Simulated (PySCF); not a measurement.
# CH3F3SeSi: core ionisation energies

Compound: CH3F3SeSi.
Numbering: `[F:1][C:2]([F:3])([F:4])[Se:5][SiH3:6]`

Computed, not measured: PySCF, delta-SCF UKS SCAN, pcX-2 on the ionised atom, pcseg-1 elsewhere, spin-free X2C. These are vertical core ionisation energies against the vacuum level, from separate self-consistent calculations with and without the core hole.

Problem. Give the core binding energies atom by atom.

Solution. 
```json
{"atom(s)": "Si6", "bonded to": "Se and 3 H", "level": "Si 1s", "binding energy (eV)": "1847.44", "2p1/2 (eV)": "–", "count": "1"}
{"atom(s)": "F1/F3/F4", "bonded to": "C", "level": "F 1s", "binding energy (eV)": "694.12", "2p1/2 (eV)": "–", "count": "3"}
{"atom(s)": "C2", "bonded to": "3 F and Se", "level": "C 1s", "binding energy (eV)": "298.40", "2p1/2 (eV)": "–", "count": "1"}
{"atom(s)": "Si6", "bonded to": "Se and 3 H", "level": "Si 2p3/2", "binding energy (eV)": "107.65", "2p1/2 (eV)": "108.27", "count": "1"}
```

Problem. Give the binding energy of Si 1s of Si6 in hartree and in kJ/mol.

Solution. 1847.44 eV = 67.8922 Eh = 178251 kJ/mol.

Topologically equivalent atoms share the value of their first member; where this conformer doesn't relate them by symmetry, their own values could differ. Spin–orbit coupling isn't in the SCF: each 2p doublet comes from a relaxed spin-free hole plus a matrix of the shell (mean-field spin–orbit coupling and the ground-state 2p splitting), with 2p3/2 averaged over its two sublevels. 2p1/2 minus 2p3/2 (ligand field included): Si 0.62 eV. No level of selenium is listed. Geometry: PBE0-D3(BJ)/def2-SVP; no solvent, vibrations or thermal averaging.

Shape of the structure used: `[F:1][C:2]([F:3])([F:4])[Se:5][SiH3:6]`: F1–C2–Se5–Si6 64°.

Run time: the PySCF run behind this (9 atoms in its input) needed 18 s of wall time on one thread of Arm Neoverse V1, with a peak memory of 0.49 GiB. The host was shared with other jobs, which can slow a run.
